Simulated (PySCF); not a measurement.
C₅H₄F₂O. Atoms are numbered in the order given.

```xyz
12

C     -3.1726    -0.0748    -0.8164
C     -2.1838    -0.7643    -0.3072
C     -1.2154    -1.4962     0.1967
O      0.0288    -1.0708     0.5538
C      0.2656     0.2651     0.4946
C      1.4535     0.7231     0.1083
F      1.7644     1.9971     0.1130
F      2.4531    -0.0192    -0.2900
H     -3.9122     0.4283    -0.1810
H     -3.3008     0.0285    -1.9011
H     -1.3360    -2.5656     0.3888
H     -0.5230     0.9569     0.8003
```
Charge 0, spin multiplicity 1.

The structure is a stationary point at PBE0-D3(BJ)/def2-SVP. This is a generated structure with no PubChem entry under its InChIKey; it may be hypothetical. The values are those of a single conformer.

These are ωB97X/def2-TZVP (PySCF) values and carry that method's errors.

ESP charges are fitted to the potential on shells at 1.4 to 2.0 van der Waals radii. Atomic charges (e):

| atom | IAO | Mulliken | Löwdin | ESP fit | meta-Löwdin |
|---|---|---|---|---|---|
| C1 | -0.31 | -0.18 | -0.19 | -0.52 | -0.25 |
| C2 | -0.07 | -0.28 | -0.14 | 0.02 | -0.07 |
| C3 | 0.02 | 0.13 | -0.26 | -0.03 | 0.05 |
| O4 | -0.31 | -0.26 | 0.29 | -0.14 | -0.30 |
| C5 | -0.06 | -0.09 | -0.28 | -0.28 | -0.03 |
| C6 | 0.55 | 0.39 | -0.48 | 0.41 | 0.52 |
| F7 | -0.25 | -0.17 | 0.23 | -0.16 | -0.24 |
| F8 | -0.24 | -0.16 | 0.25 | -0.12 | -0.23 |
| H9 | 0.16 | 0.15 | 0.14 | 0.23 | 0.14 |
| H10 | 0.17 | 0.15 | 0.14 | 0.23 | 0.14 |
| H11 | 0.18 | 0.16 | 0.15 | 0.16 | 0.15 |
| H12 | 0.16 | 0.15 | 0.15 | 0.21 | 0.14 |

Computed Mayer and Wiberg (Löwdin basis) orders of the bonds:
| bond | Mayer | Wiberg |
|---|---|---|
| C1–C2 | 1.93 | 2.19 |
| C2–C3 | 1.83 | 2.03 |
| C3–O4 | 1.06 | 1.54 |
| O4–C5 | 0.99 | 1.52 |
| C5–C6 | 1.85 | 1.99 |
| C6–F7 | 1.11 | 1.82 |
| C6–F8 | 1.14 | 1.84 |
| C1–H9 | 0.95 | 0.88 |
| C1–H10 | 0.95 | 0.87 |
| C3–H11 | 0.96 | 0.84 |
| C5–H12 | 0.94 | 0.83 |
